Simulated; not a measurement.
What each rung costs, and what it gives

Saddle point of C2H7GaS, singlet (C₂H₇GaS ([CH3][CH2][GaH][SH]) → GaHS ([S][GaH]) + C₂H₆ (CC); bonds formed: C2–H5; bonds broken: Ga1–C2, S4–H5), PBE0-D4/def2-TZVP structure:

Ga1  (-0.695, 0.104, 1.631)
C2  (0.592, -0.355, -0.075)
C3  (-0.217, -0.031, -1.323)
S4  (0.441, 1.782, 2.214)
H5  (0.785, 0.728, 0.870)
H6  (-1.883, -0.881, 1.713)
H7  (1.649, -0.095, -0.223)
H8  (0.623, -1.429, 0.151)
H9  (-1.249, -0.388, -1.248)
H10  (-0.259, 1.049, -1.488)
H11  (0.212, -0.484, -2.221)
(Å)

Barriers are electronic and count from the start structure reached by relaxing down the imaginary mode.

Program: an electronic-structure code. Basis: as named in each row. Cores are frozen in the correlated methods. Filled d shells of the heavier atoms are correlated. The def2 sets are not built for correlating such inner shells, so the correlated values are less sure here. B3LYP uses VWN-RPA correlation. Extrapolation: Hartree–Fock as exp(−7.88 √X), correlation as X^−2.97.

Times are rough, for one single point on 8 threads of a shared host (Intel Xeon Platinum 8259CL).

The estimate by CCSD(T) at an estimated basis limit (MP2 extrapolated from triple and quadruple zeta, plus CCSD(T) − MP2 in triple zeta) is 50.35 kcal/mol.

```csv
method,basis,time (s),barrier (kcal/mol),method less estimate
HF,STO-3G,under 1,105.54,55.19
SPW92,def2-SVP,under 1,37.38,-12.97
PBE-D4,def2-SVP,under 1,41.89,-8.46
B3LYP-D4,6-31G,under 1,50.37,0.03
PBE-D4,STO-3G,1,57.17,6.83
PBE0-D4,def2-SVP,1,46.99,-3.36
SPW92,def2-TZVPP,1,38.15,-12.20
PBE-D4,def2-TZVPP,2,42.53,-7.82
BLYP-D4,def2-TZVPP,2,46.31,-4.04
B3LYP-D4,def2-TZVPP,3,49.91,-0.44
PBE0-D4,def2-TZVPP,3,47.25,-3.10
BHLYP-D4,def2-TZVPP,3,55.62,5.27
r2SCAN-D4,def2-TZVPP,3,45.29,-5.06
CAM-B3LYP-D4,def2-TZVPP,3,52.84,2.49
wB97M-V,def2-SVP,3,51.28,0.93
r2SCAN0-D4,def2-TZVPP,4,48.69,-1.66
RPA on PBE,def2-TZVPP,4,51.06,0.71
PBE-QIDH,def2-TZVPP,5,50.06,-0.29
CCSD(T),def2-SVP,5,53.86,3.51
B2PLYP,def2-TZVPP,5,50.49,0.14
B97M-V,def2-TZVPP,6,47.59,-2.76
wB97X-V,def2-TZVPP,6,53.29,2.94
wB97M-V,def2-TZVPP,6,51.61,1.26
MP2,def2-QZVPP,19,48.61,-1.74
CCSD(T),def2-TZVPP,64,51.23,0.88
```

All methods are single points on the PBE0-D4 structures.

T1 diagnostic: at most 0.017.

Labels in which every atom is bracketed show which atoms are joined, not bond orders.
